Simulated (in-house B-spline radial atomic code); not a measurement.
The outermost shell (largest non-relativistic mean radius) with and without relativity; Dirac values are averaged over j. Computed with a B-spline radial code for spherical atoms: non-relativistic Hartree-Fock and Dirac-Hartree-Fock, averages of the configuration (point nuclei without relativity, finite nuclei with it).

| ion | configuration | outermost shell | radius non-relativistic (bohr) | radius Dirac (bohr) | radius change (%) | level non-relativistic (eV) | level Dirac (eV) | spin-orbit splitting (eV) |
| --- | --- | --- | --- | --- | --- | --- | --- | --- |
| F | [He] 2s2 2p5 | 2p | 1.0848 | 1.0847 | -0.0066891 | -19.865 | -19.852 | 0.072615 |
| Mn | [Ar] 3d5 4s2 | 4s | 3.3494 | 3.3153 | -1.017 | -6.840 | -6.9231 | - |
| Cs | [Xe] 6s1 | ? | ? | ? | ? | ? | ? | ? |
| La | [Xe] 5d1 6s2 | 6s | 4.9312 | 4.7217 | -4.2492 | -4.637 | -4.8883 | - |
| Sm | [Xe] 4f6 6s2 | 6s | 4.8827 | 4.6454 | -4.86 | -4.616 | -4.8649 | - |
| Po | [Xe] 4f14 5d10 6s2 6p4 | 6p | 2.895 | 2.8132 | -2.8241 | -9.053 | -9.1358 | 2.7598 |
| Fr | [Rn] 7s1 | ? | ? | ? | ? | ? | ? | ? |
| Lr | [Rn] 5f14 7s2 7p1 | 7p | 5.2528 | 5.2835 | 0.58434 | -4.155 | -3.8426 | 0.96421 |
| Rf | [Rn] 5f14 6d2 7s2 | 7s | 4.4116 | 3.4545 | -21.693 | -5.253 | -7.4442 | - |

Question: Fill in the row of Cs.

Answer: outermost shell: 6s; radius non-relativistic (bohr): 6.3059; radius Dirac (bohr): 6.0845; radius change (%): -3.5104; level non-relativistic (eV): -3.365; level Dirac (eV): -3.4896.

Question: Fill in the row of Fr.

Answer: outermost shell: 7s; radius non-relativistic (bohr): 6.6297; radius Dirac (bohr): 5.9221; radius change (%): -10.674; level non-relativistic (eV): -3.209; level Dirac (eV): -3.6112.

Run times: 18 timed runs behind this took 0.03 to 3.3 s of wall time each (median 0.64 s), on one thread (processor not recorded).
